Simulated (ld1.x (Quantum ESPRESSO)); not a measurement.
Pseudopotential generation for N: ultrasoft, PBEsol, non-relativistic.

N (Z = 7), ultrasoft, made with ld1.x (Quantum ESPRESSO) 7.5 (PBEsol, non-relativistic). Core [He], reference 2s2 2p1 (charge +2). Waves: 2s (bound): rcut 0.80, rcutus 0.95 bohr; 2s channel at -2.75 Ry: rcut 0.80, rcutus 0.95 bohr; 2p (bound): rcut 2.00, rcutus 2.50 bohr; 2p channel at 2 Ry: rcut 2.00, rcutus 2.50 bohr. Local part: all-electron potential smoothed inside 1.15 bohr (lloc = -1). Core correction: a·sin(br)/r model core, default radius (core density twice the valence density). Augmentation charge: PSQ, radius 0.90 bohr.

Estimate the cutoffs (Ry, on a coarse ladder) from which the occupation-weighted sum of valence levels, in a spherical-Bessel basis at the reference potential, stays within 10 and 1 mRy of its value at 400 Ry.

30 Ry and 45 Ry.

What does a ghost test show?

No extra level below or beside the all-electron valence levels (s, p, d, f tested).

Is the overlap operator S = 1 + Σ q|β⟩⟨β| positive definite (Bessel basis up to 400 Ry)?

Yes: its lowest eigenvalue is 0.54 (s channel).

Which valence shell sets the plane-wave cutoff?

2s: its level needs 40 Ry to come within 1 mRy, against 15 Ry for 2p.

Test run stopped at test 1 of 7 (negative rho).

The run behind this took 0.57 s on one thread (processor not recorded).
